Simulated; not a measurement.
Program: an electronic-structure code. Geometries: PBE0-D4/def2-TZVP. ΔE: electronic, gas phase. CCSD(T)/CBS is the MP2 limit (def2-TZVPP, def2-QZVPP) plus CCSD(T) − MP2 in def2-TZVPP, frozen cores. DFT in def2-TZVPP. For Se outer-core shells are correlated without core-valence functions, which leaves a few kJ/mol of doubt a bond. Scalar relativity is left out up to krypton. Each species was taken in one conformer, which may not be the lowest.

`BSC(O)OC` + `Cl[SiH2][SeH]` → `B[Se][SiH2]Cl` + `COC(O)S`  (ligand exchange at a B–S bond)

```tsv
level	ΔE (kcal/mol)
PBE-D4	6.3
r2SCAN-D4	6.2
PBE0-D4	5.6
MP2/def2-QZVPP	3.8
```

**Question.** What does CCSD(T)/CBS give? (An estimate is asked.)

**Answer.** Computed: +4.1 kcal/mol. The listed levels differ from it by 2.2, 2.1, 1.5, -0.3 kcal/mol.

Largest T1 diagnostic among the species: 0.014.

From PBE to PBE0 (25 % exact exchange), in def2-TZVPP and without D4, ΔE moves by −0.7 kcal/mol.

CCSD(T)/CBS has its own doubt, a few kJ/mol and more with outer-core shells, so smaller differences from it don't rank the levels.

Wall-clock time of a run on species here: PBE0-D4/def2-TZVP vibrational analysis, 80 s. It ran on 2 threads (processor not recorded). Development build of the program.
